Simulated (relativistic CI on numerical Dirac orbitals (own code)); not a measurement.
Calculated at this level of theory: Dirac equation for one electron, model QED (radiative potential, 1s self-energy scaled to tabulated hydrogen-like ionisation energies) (own radial code, finite nucleus).

Configuration list: 1s, 2s, 2p, 3s, 3p, 3d, 4s, 4p, 4d, 4f, 5s, 5p, 5d, 5f, 5g, 6s, 6p, 6d. Levels of other configurations are missing.

Outline of the computed level scheme of Fr LXXXVII. Lowest level of each configuration: 1s 2S_1/2 at 0 eV; 2p 2P°_1/2 at 85943 eV; 2s 2S_1/2 at 85996 eV; 3p 2P°_1/2 at 102969 eV; 3s 2S_1/2 at 102985 eV; 3d 2D_3/2 at 104009 eV; 4p 2P°_1/2 at 108773 eV; 4s 2S_1/2 at 108780 eV; 4d 2D_3/2 at 109207 eV.

Some strong electric-dipole decays among the lowest 14 levels: 2p 2P°_1/2 → 1s 2S_1/2 (3.8e+16 s⁻¹); 2p 2P°_3/2 → 1s 2S_1/2 (3.2e+16 s⁻¹); 3p 2P°_3/2 → 1s 2S_1/2 (9.1e+15 s⁻¹); 3p 2P°_1/2 → 1s 2S_1/2 (8.6e+15 s⁻¹); 4p 2P°_3/2 → 1s 2S_1/2 (3.7e+15 s⁻¹); 3d 2D_3/2 → 2p 2P°_1/2 (3.6e+15 s⁻¹); 3d 2D_5/2 → 2p 2P°_3/2 (3.6e+15 s⁻¹); 4p 2P°_1/2 → 1s 2S_1/2 (3.2e+15 s⁻¹).

A run of the calculation behind this took 1.3 s (wall time) on one thread (processor not recorded).
